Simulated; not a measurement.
Coulomb parameter of the 5f shell of the neptunium ion Np+ in the model configuration [Rn] 5f3.5 6d1 7s1.5, as a second difference U = [E(n + 0.5) + E(n - 0.5) - 2 E(n)] / (0.5)^2 with all orbitals relaxed. "Bare": the charge of the atom changes with n. "Screened": the 7s shell takes up the change at fixed total charge, which measures U(5f,5f) + U(7s,7s) - 2 U(5f,7s). Method: scalar-relativistic Kohn-Sham, SCAN, spin-unpolarised, spherical densities, finite nucleus; meta-GGA in the generalised Kohn-Sham scheme; Fermi nuclear charge, rms radius 5.7436 fm; computed with a radial shooting solver on a logarithmic mesh with Libxc functionals.

start: configuration [Rn] 5f3.5 6d1 7s1.5; E - E(n) (eV) 0.000
bare +0.5: configuration [Rn] 5f4 6d1 7s1.5; E - E(n) (eV) -4.919
bare -0.5: configuration [Rn] 5f3 6d1 7s1.5; E - E(n) (eV) 7.846
screened +0.5: configuration [Rn] 5f4 6d1 7s1; E - E(n) (eV) -0.796
screened -0.5: configuration [Rn] 5f3 6d1 7s2; E - E(n) (eV) 1.631

U(bare) = 11.708 eV, U(screened by 7s) = 3.341 eV, against the Slater integral F0(5f,5f) = 18.396 eV with frozen orbitals.

Time and hardware: 5 timed runs behind this took 0.16 to 0.17 s of wall time each (median 0.17 s), on one thread (processor not recorded).
